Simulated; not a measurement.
Results at the PBE0-D4/def2-TZVP geometry: LUMO energy (ωB97M-V/def2-TZVPP) 1.19 eV; size of the dipole moment (B3LYP/def2-TZVPP) 8.65 D; HOMO–LUMO gap (PBE0/def2-TZVPP) 4.92 eV.

Problem. Which molecule gave them?
A. `[Cu][c]1ccccc1`
B. `[OH][Cu-][OH2+]`
C. `CC#[N+][Cu-][NH2]`
D. `CC#[N+][Cu-][CH3]`

Solution. D. The others give `[OH][Cu-][OH2+]`: 0.46, 7.06, 4.91; `CC#[N+][Cu-][NH2]`: 1.29, 8.42, 4.35; `[Cu][c]1ccccc1`: -0.50, 2.23, 4.41.

B3LYP here is the variant with VWN-RPA as its local correlation; programs differ in this.

Wall-clock times of runs on species here: PBE0-D4/def2-TZVP vibrational analysis (4 runs), 70 s to 3.6 min each. They ran on 2 to 4 threads of AMD EPYC 7R13 or Intel Xeon 6975P-C, plus one NVIDIA H100 GPU for 2 of the runs. Shared hosts and GPUs; development build.
